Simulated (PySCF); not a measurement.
MoCp(NO)2H, C₅H₆MoN₂O₂ (singlet state).
Bonds: Mo1–C2, Mo1–C3, Mo1–C4, Mo1–C5, Mo1–C6, Mo1–N12, Mo1–N14, C2–C3, C2–C6, C3–C4, C4–C5, C5–C6, N12–O13, N14–O15. Hydrogens: H16 on Mo1; H7 on C2; H8 on C3; H9 on C4; H10 on C5; H11 on C6.

Method: PySCF 2.14.0, PBE0-D3(BJ)/def2-SVP geometry optimisation, gas phase, def2 core potentials past Kr; density fitting, grid level 1; the optimiser is geomeTRIC in internal coordinates, started from a GFN2-xTB structure with every atom displaced at random (about 0.03 Å).

Step 0: E = -14187.0328 eV
```
atom  x, y, z in Å  |  force x, y, z in eV/Å
Mo1     0.0041   -0.1779   -0.8963   -2.271   5.533   2.055
C2     -1.2954    0.0506    1.0696    1.013   0.374   0.538
C3     -0.3080    1.0338    1.0748    4.620   0.298   0.776
C4      1.0921    0.3777    1.0939   -8.152  -2.345  -0.492
C5      0.7316   -1.0470    1.0530    1.703   1.121   1.652
C6     -0.6726   -1.1929    1.0783   -0.266  -2.428   0.586
H7     -2.3037    0.2491    1.2597   -1.884   0.181  -0.153
H8     -0.3472    2.1194    1.2450   -0.569  -0.278  -0.449
H9      1.9547    0.8467    1.3266    3.299   1.568   0.341
H10     1.4692   -1.8103    1.3029   -0.153  -0.308  -0.456
H11    -1.1995   -2.1627    1.2432    0.438   0.715  -0.465
N12     1.3709   -0.1200   -1.9425   -1.123  -1.105  -0.060
O13     2.2532   -0.0197   -2.6307    4.086   0.593  -2.717
N14    -0.8214    1.1186   -1.9472    1.335  -2.041   0.699
O15    -1.2063    1.9686   -2.6096   -0.653   1.067  -0.411
H16    -0.7559   -1.2678   -1.6543   -1.423  -2.944  -1.445
```

Step 1: E = -14188.4086 eV
```
atom  x, y, z in Å  |  force x, y, z in eV/Å
Mo1    -0.0127   -0.1387   -0.9077    0.118   0.621  -1.581
C2     -1.2762    0.0743    1.1213   -0.761   0.072   0.212
C3     -0.2693    1.0657    1.1191    1.438  -0.838   0.287
C4      0.9826    0.3630    1.1255   -0.251   0.243   0.570
C5      0.7320   -1.0485    1.1134    0.184   0.519   0.752
C6     -0.6752   -1.2098    1.1141    0.040  -0.197   0.237
H7     -2.3357    0.2828    1.2786   -0.046  -0.139  -0.405
H8     -0.3189    2.1462    1.2495   -0.394  -0.027  -0.274
H9      1.9263    0.8631    1.3389    0.223  -0.145  -0.437
H10     1.4780   -1.8186    1.3133   -0.054  -0.046  -0.371
H11    -1.1892   -2.1617    1.2215   -0.132  -0.020  -0.243
N12     1.4386   -0.1120   -2.0484   -0.932  -0.290   0.808
O13     2.3794   -0.0015   -2.7111    0.163   0.036  -0.089
N14    -0.8093    1.1104   -1.9445    0.412  -0.565   0.081
O15    -1.2387    1.9874   -2.5589   -0.374   0.468  -0.155
H16    -0.8460   -1.4359   -1.7581    0.366   0.309   0.609
```

Problem. Estimate the geometry and energy of step 2. (The exact step hangs on the optimiser's Hessian estimate; all steps are aligned on step 1, rigid shifts and turns removed.)

Solution. E = -14188.5963 eV, largest force 0.938 eV/Å
```
atom  x, y, z in Å  |  force x, y, z in eV/Å
Mo1    -0.0106   -0.1212   -0.9030    0.006   0.282  -0.894
C2     -1.2928    0.0751    1.1125    0.150  -0.069   0.147
C3     -0.2430    1.0382    1.1257    0.058   0.255   0.216
C4      1.0009    0.3672    1.1366    0.180  -0.030   0.554
C5      0.7348   -1.0314    1.1425   -0.058  -0.161   0.393
C6     -0.6781   -1.2073    1.1203    0.152   0.008   0.152
H7     -2.3636    0.2820    1.2052    0.184  -0.050  -0.265
H8     -0.3199    2.1186    1.2202   -0.282   0.097  -0.211
H9      1.9700    0.8579    1.2902   -0.170  -0.212  -0.316
H10     1.4791   -1.8101    1.3005   -0.017  -0.103  -0.281
H11    -1.1958   -2.1602    1.1833   -0.050  -0.084  -0.154
N12     1.4280   -0.1164   -2.0275   -0.216  -0.180   0.279
O13     2.3805   -0.0132   -2.6819   -0.064  -0.020   0.054
N14    -0.8108    1.1162   -1.9393    0.011  -0.018  -0.086
O15    -1.2800    2.0002   -2.5231   -0.134   0.103  -0.017
H16    -0.8331   -1.4295   -1.6958    0.251   0.183   0.429
```

The energy changes by -0.1877 eV. The first-order estimate −F·Δx gives -0.2808 eV and the mean of the old and new forces, exact on a quadratic surface, -0.1877 eV. The step makes an angle of 60° with the force vector and moves no atom by more than 0.079 Å.

What follows is the cost of the whole optimisation. Hardware: an Arm Neoverse V2 with one thread, no GPU, shared host with 96 logical CPUs at a one-minute load of 35. Cost: 4.4 min wall, 0.86 GiB resident at most.
